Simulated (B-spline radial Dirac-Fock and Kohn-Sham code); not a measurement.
## Relativistic shifts of the levels of Np⁶⁰⁺

System: Np⁶⁰⁺, configuration [Ar] 3d10 4s2 4p3.

Both columns are ΔSCF binding energies of the configuration average from an atomic code on a B-spline grid: non-relativistic Hartree-Fock with a point nucleus, and Dirac-Fock with a finite nucleus and the Coulomb interaction alone, averaged over the two j levels with weights 2j+1.

```csv
shell,Hartree-Fock (eV),Dirac-Fock (eV),shift (eV),shift (%)
1s,106921.8,123089.6,+16167.78,+15.12
2s,21621.0,26146.4,+4525.41,+20.93
3s,7944.6,9193.2,+1248.65,+15.72
3d,7159.6,7180.3,+20.70,+0.29
4s,3987.0,4443.2,+456.10,+11.44
4p,3863.7,4064.6,+200.81,+5.20
```

Relativity binds 1s, 2s, 3s, 3d, 4s, 4p more strongly, among those listed most of all 2s in relative terms.

Values without a named source are computed, but for edge energies of neutral atoms, which are taken from tables.
